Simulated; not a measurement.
Reactions of C2H5AlCl2, SMILES `C[CH2][Al]([Cl])[Cl]`.

Gas-phase electronic energies from the program, PBE0-D4/def2-TZVP geometries. CBS: MP2 limit from def2 TZ/QZ plus the TZ coupled-cluster correction, frozen cores. This one scheme is used for every species, atoms too. Functionals use def2-TZVPP. B3LYP here is the variant with VWN-RPA as its local correlation; programs differ in this. Open shells (•) are unrestricted, without spin–orbit coupling. Spin–orbit coupling would lower the free atoms: a little for Al, C, Cl. Bonds to Br, Ge are less sure, by a few kJ/mol each and by 10 to 20 or more in all where they break to atoms, as the def2 sets lack core-valence functions. Scalar relativity is left out up to krypton. One conformer a species, not always the lowest.

| reaction | CCSD(T)/CBS(def2) (kcal/mol) |
| --- | --- |
| `C[CH2][Al]([Cl])[Cl]` → Al• + 2 C• + 2 Cl• + 5 H• | 878.7 |
| `C[CH2][Al]([Cl])[Cl]` + `C=C` → `C=C[CH2][Al]([Cl])[Cl]` + CH₄ | -6.7 |
| `C[CH2][Al]([Cl])[Cl]` + `CC(N)=O` → `CCCC(N)=O` + `[Cl][AlH][Cl]` | ? |
| `C[CH2][Al]([Cl])[Cl]` + `C[S][Ge][OH]` → `C[S][Al]([Cl])[Cl]` + `C[CH2][Ge][OH]` | 3.1 |
| `C[CH2][Al]([Cl])[Cl]` + HCl → `[Cl][Al]([Cl])[Cl]` + `CC` | ? |
| `C[CH2][Al]([Cl])[Cl]` + `BNC` → `BN(C)CC` + `[Cl][AlH][Cl]` | ? |
| `C[CH2][Al]([Cl])[Cl]` → `C[CH2][Al][Cl]`• + Cl• | 121.8 |
| `C[CH2][Al]([Cl])[Cl]` + H₂O → `C[CH2][Al]([OH])[Cl]` + HCl | 6.4 |
| `C[CH2][Al]([Cl])[Cl]` + HBr → `C[CH2][Al]([Cl])[Br]` + HCl | -0.5 |
| `C[CH2][Al]([Cl])[Cl]` → `[Cl][AlH][Cl]` + `C=C` | 33.9 |

(1) Fill in the missing values. (Best estimate.)

Largest T1 diagnostic: 0.018, for Al•.

Results:

(1) The program gave: `C[CH2][Al]([Cl])[Cl]` + `CC(N)=O` → `CCCC(N)=O` + `[Cl][AlH][Cl]`: +8.1 kcal/mol; `C[CH2][Al]([Cl])[Cl]` + HCl → `[Cl][Al]([Cl])[Cl]` + `CC`: -37.8 kcal/mol; `C[CH2][Al]([Cl])[Cl]` + `BNC` → `BN(C)CC` + `[Cl][AlH][Cl]`: +13.2 kcal/mol.

Wall times of runs on species here (2 to 15 atoms): PBE0-D4/def2-TZVPP single point (20 runs), 0.2 to 17 s each on 2 to 4 threads, plus one NVIDIA H100 GPU for one of the runs; PBE0-D4/def2-TZVP vibrational analysis (19 runs), 0.8 s to 17 min each on 2 to 4 threads, plus one NVIDIA H100 GPU for one of the runs. They ran on various AMD EPYC, Arm Neoverse and Intel Xeon processors (where recorded). Some hosts and some GPUs were shared with other jobs. The program was a development build.
